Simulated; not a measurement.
Ligand-field states of cis-MnF2(acac)2 (C10H14F2MnO4) at its PBE-D4/def2-SVP geometry (relaxed as a quartet).

```xyz
31

Mn    0.450   -0.549    0.615
F    -0.108   -1.860    1.646
F     2.132   -0.611    1.123
O    -1.361   -0.410   -0.086
C    -2.392   -0.146    0.627
C    -3.714   -0.459   -0.026
C    -2.344    0.422    1.918
C    -1.147    0.876    2.506
C    -1.170    1.639    3.806
O     0.024    0.714    2.005
H    -4.576   -0.081    0.554
H    -3.732   -0.034   -1.049
H    -3.803   -1.560   -0.135
H    -3.290    0.622    2.438
H    -2.196    1.851    4.156
H    -0.610    2.588    3.686
H    -0.632    1.048    4.576
O     0.844   -1.775   -0.816
C     1.702   -1.555   -1.746
C     2.099   -2.779   -2.531
C     2.236   -0.291   -2.066
C     1.770    0.905   -1.477
C     2.257    2.243   -1.971
O     0.913    0.958   -0.527
H     2.757   -2.539   -3.386
H     2.620   -3.485   -1.852
H     1.189   -3.297   -2.891
H     2.961   -0.223   -2.887
H     2.861    2.164   -2.893
H     2.870    2.713   -1.174
H     1.390    2.912   -2.144
```

CASSCF(3,5) on the Mn 3d shell in def2-SVP, averaged with equal weights over 10 quartets and 12 doublets, then SC-NEVPT2; no spin–orbit coupling. The space holds no ligand orbitals and no second d shell, so covalent complexes are described poorly.

(1) Estimate the states' energies above the lowest.

Answers

(1) 
```tsv
state	CASSCF (cm⁻¹)	NEVPT2 (cm⁻¹)
quartet 1	0	0
quartet 2	20841	26203
quartet 3	21827	27845
quartet 4	22098	27555
quartet 5	28893	32330
quartet 6	32060	36671
quartet 7	33770	38774
quartet 8	48831	54808
quartet 9	49709	56753
quartet 10	50835	57859
doublet 1	20402	18883
doublet 2	20571	19252
doublet 3	21312	19320
doublet 4	21367	19824
doublet 5	21893	20308
doublet 6	30148	28717
doublet 7	30994	29864
doublet 8	31718	30645
doublet 9	38161	42606
doublet 10	38922	42277
doublet 11	39895	43942
doublet 12	40106	43733
```
The lowest NEVPT2 state is a quartet. Hardware: 2 threads of AMD EPYC 7R13 on a shared host and a share (18 GiB) of an NVIDIA H100 80GB HBM3. Wall time 9.2 min, peak host memory 3.1 GiB.
